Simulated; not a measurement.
Someone proposes this structure and relaxes it. Al(Me)(OSiH3) (intended: SMILES [CH3][Al][O][SiH3]), torsions set: O6-Al1-C2-H3 = 180 deg.

```xyz
10

Al     0.0799    -0.0184     1.1218
C     -1.4644     1.1640     1.7285
H     -1.4538     1.2076     2.8217
H     -2.4578     0.8302     1.4204
H     -1.3349     2.1886     1.3654
O      0.7168    -0.5634    -0.3461
Si     1.3545    -1.0986    -1.7571
H      0.2804    -1.7770    -2.4815
H      2.4385    -2.0133    -1.3996
H      1.8406     0.0803    -2.4737
```
Charge 0, spin multiplicity 2.

Method: PBE0/def2-TZVP, unrestricted.

After 12 energy evaluations the energy has fallen by 0.241 eV and the intended bonds are there. The end point (C1, close to Cs): minimum. The set torsions now read 179°.

Final geometry:
```xyz
10

Al     0.1811    -0.0959     1.3336
C     -1.3483     1.0931     1.6787
H     -1.5406     1.2413     2.7421
H     -2.2437     0.6697     1.2122
H     -1.1567     2.0664     1.2155
O      0.5441    -0.4230    -0.2913
Si     1.2294    -1.0013    -1.6468
H      0.2206    -1.7411    -2.4518
H      2.3495    -1.9286    -1.3266
H      1.7645     0.1193    -2.4658
```

At the end point <S²> = 0.75. Bonds are judged by distance (1.2 times the sum of covalent radii, 1.32 for bridging hydrogen, 1.5 where pieces are held stiffly; atoms across a flat four-ring of two O, N, S or halogen bridges, and doubly bridged s-block atoms, are not joined).
